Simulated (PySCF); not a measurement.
Heteroatom series: thiophene-heterole dimer. Gas-phase values, no solvent. One relaxed conformer stands for each flexible species; it need not be the lowest. Strings in code marks are SMILES.

The four lowest singlet excitations (Tamm–Dancoff). Level of theory: PBE-D3(BJ)/def2-TZVP // PBE0-D3(BJ)/def2-SVP (PySCF). Excitations are Tamm–Dancoff values on a coarser integration grid. The basis has no diffuse functions, so Rydberg states are missing or too high.

| state | energy (eV) | wavelength (nm) | oscillator strength |
|---|---|---|---|
| S1 | 1.95 | 637 | 0.097 |
| S2 | 2.79 | 445 | 0.004 |
| S3 | 3.34 | 371 | 0.003 |
| S4 | 3.71 | 335 | 0.002 |

**Question.** Name which member gives these states.
A) `C1=[CH][GeH2][C](c2cccs2)=C1` (Ge–C–C–S torsion 180°)
B) `O=S1(=O)C=CC=C1c1cccs1` (S–C–C–S torsion 180°)
C) `CC1(C)C=CC=C1c1cccs1` (C–C–C–S torsion 179°)
D) `CB1C=CC=C1c1cccs1` (C–C–C–S torsion 5°)

**Answer.** D, `CB1C=CC=C1c1cccs1` (C–C–C–S torsion 5°)
